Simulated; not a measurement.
Effect of the nuclear size on the berkelium ion Bk3+, [Rn] 5f8. Calculated with a radial shooting solver on a logarithmic mesh with Libxc functionals: Dirac Kohn-Sham, BLYP, spin-unpolarised, spherical densities, finite nucleus; open shells fill j = l - 1/2 first; Fermi nuclear charge, rms radius 5.82 fm. The rms radius is varied about that value; shifts are against it.

rms radius (fm),total energy shift (eV),density at nucleus (e/bohr^3),1s1/2 shift (meV),2s1/2 shift (meV),5p1/2 shift (meV),6s1/2 shift (meV),6p1/2 shift (meV),5f7/2 shift (meV),7s1/2 (empty) shift (meV)
5.1349,-130,1.024e+07,-49500,-8820,-11.6,-31.1,-1.75,2.57,-5.30
5.2396,-110,1.011e+07,-42000,-7490,-9.87,-26.4,-1.49,2.19,-4.50
5.8153,0,9.456e+06,0.000,0.000,0.000,0.000,0.000,0.000,0.000
6.3387,104,8.946e+06,39500,7040,9.34,24.9,1.41,-2.06,4.23
6.9435,228,8.434e+06,86700,15400,20.5,54.5,3.10,-4.51,9.27

Slopes of the eigenvalues against <r^2> in GHz/fm^2, as finite differences over the two radii next to the reference (eigenvalue slopes, not the field-shift constants of lines): 1s1/2 1550000, 2s1/2 276000, 5p1/2 365, 6s1/2 975, 6p1/2 55.1, 5f7/2 -80.6, 7s1/2 (empty) 166.

Time and hardware: 5 timed runs behind this needed 0.23 s of wall time each, on one thread (processor not recorded).
